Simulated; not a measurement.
`CC(C)[NH][Ti]([Cl])([Cl])[Cl]` and `CC(C)[NH][Zr]([Cl])([Cl])[Cl]` differ in one element.

PBE0-D4/def2-TZVP geometries, multiplicity 1. Each molecule was computed in one conformer, which needn't be the lowest.

Elements past krypton have def2 core potentials. Scalar relativity is left out up to krypton.

```csv
property,`CC(C)[NH][Ti]([Cl])([Cl])[Cl]`
LUMO energy (PBE0/def2-TZVPP) / eV,-2.95
LUMO energy (PBE/def2-TZVPP) / eV,-3.89
HOMO–LUMO gap (B3LYP/def2-TZVPP) / eV,4.44
size of the dipole moment (ωB97M-V/def2-TZVPP) / D,3.88
size of the dipole moment (PBE/def2-TZVPP) / D,3.82
HOMO–LUMO gap (PBE0/def2-TZVPP) / eV,4.90
```

Task: What does the change do to each property? (Estimate.)

Result: the program gave:
```
                                          property  `CC(C)[NH][Zr]([Cl])([Cl])[Cl]`  shift
                LUMO energy (PBE0/def2-TZVPP) / eV                            -2.03   0.92
                 LUMO energy (PBE/def2-TZVPP) / eV                            -2.86   1.03
             HOMO–LUMO gap (B3LYP/def2-TZVPP) / eV                             5.24   0.80
size of the dipole moment (ωB97M-V/def2-TZVPP) / D                             3.53  -0.35
    size of the dipole moment (PBE/def2-TZVPP) / D                             3.57  -0.25
              HOMO–LUMO gap (PBE0/def2-TZVPP) / eV                             5.66   0.76
```

With PBE0 the HOMO rises by 0.17 eV and the LUMO rises by 0.92 eV, so the gap widens by about 0.75 eV. PBE moves the HOMO by 0.16 eV and ωB97M-V by 0.14 eV. Dipoles are sizes alone; their direction can turn.

B3LYP here is the variant with VWN-RPA as its local correlation; programs differ in this.

Positive LUMOs are unbound, so they and the gaps depend on the basis.

Wall-clock times of runs on species here (16 atoms): PBE0-D4/def2-TZVPP single point (2 runs), 2.8 to 12 s each; B97M-V/def2-TZVPP single point (2 runs), 7 to 16 s each; wB97M-V/def2-TZVPP single point (2 runs), 8 to 22 s each; PBE0-D4/def2-TZVP relaxation (2 runs), 64 to 73 s each; PBE0-D4/def2-TZVP vibrational analysis (2 runs), 3.8 to 4.6 min each. They ran on one NVIDIA H100 GPU, with 4 to 5 threads of AMD EPYC 7R13. The hosts and some GPUs were shared with other jobs. The program was a development build.
